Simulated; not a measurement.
Geometry (Å), basis def2-TZVPD:
```xyz
2

N      0.00000     0.00000    -1.05712
P      0.00000     0.00000     0.49332
```

Output of a run of the program:

```
WARN dft: RAYON_NUM_THREADS=1 ignored (pool sized by the plan → 1); use --threads N
Functional definition: wB97X
integrals: 0.02 GiB planned
454 factors; their error is unknown
integrals: 0.05 GiB planned
109 factors; integrals over basis functions are off by at most 4.3e-5 eV
mean field: 0.27 GiB planned
mean field evaluation 1: about -10777.2081 eV, gradient 8.5e0 eV
mean field evaluation 2: about -10777.6220 eV, gradient 4.6e0 eV
mean field evaluation 4: about -10777.7072 eV, gradient 1.1e0 eV
mean field evaluation 8: about -10777.7312 eV, gradient 3.6e-2 eV
mean field evaluation 16: about -10777.7313 eV, gradient 4.4e-4 eV
mean field -10777.73132645 eV, -396.0743208384 hartree, gradient 3.9e-5 eV, S^2 0.761297; 2 other end points of the search recorded, 0 dependent functions left out
reference -10777.73130470 eV, -396.0743200391 hartree; 12, 11 occupied and 68, 69 virtual orbitals, 454 factors
Total energy: -10777.73130470 eV, -396.0743200391 hartree
```

Problem. Write an input that produces this run.

Solution. One answer among several that fit: 
Input:
```yaml
crystal:
  periodic: [false, false, false]
  atoms:
    - {symbol: N, position_ang: [-0.00000000, -0.00000000, -1.05712003]}
    - {symbol: P, position_ang: [0.00000000, 0.00000000, 0.49332268]}
basis:
  gaussian:
    orbitals: def2-TZVPD
hamiltonian:
  xc: {name: wB97X}
total_charge: -1
magnetization: {spin_polarized: true, initial_magnetization: 1}
```
